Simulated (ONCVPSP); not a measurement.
# LDA (Perdew-Zunger) ONCV dataset for chromium (Cr), scalar-relativistic all-electron reference.

- Element: Cr (Z = 24)
- Generator: ONCVPSP 4.0.1
- Type: optimised norm-conserving Vanderbilt (ONCV)
- Functional: LDA (Perdew-Zunger)
- Relativity: scalar-relativistic
- Frozen core: [Ne]
- Valence charge: 14
- Reference configuration: 3s2 3p6 3d6
- Partial waves: 3s: rc 0.90 bohr, ncon 4, nbas 7, qcut 7.4 1/bohr, 1 projector; 3p: rc 1.25 bohr, ncon 4, nbas 9, qcut 9.7 1/bohr, 2 projectors, debl 0.6 Ha; 3d: rc 0.90 bohr, ncon 3, nbas 8, qcut 17.1 1/bohr, local
- Local potential: the d channel
- Core correction: polynomial model core, fcfact 0.25

All-electron outer shells of the reference configuration (LDA (Perdew-Zunger), scalar-relativistic, ld1.x):

```
shell  level (eV)  outermost node (bohr)  outermost maximum (bohr)
   3s      -71.30                   0.36                      0.78
   3p      -43.17                   0.33                      0.80
   3d       -1.51                      –                      0.85
```

**Question.** Is a potential produced?

**Answer.** No. ONCVPSP 4.0.1 stopped with "sratom123: lschfb convergence ERROR n,l,iter= 3 2 4": the all-electron bound-state solver failed for one shell.

Run time: the ONCVPSP run behind this lasted 0.04 s of wall time on one thread (processor not recorded).
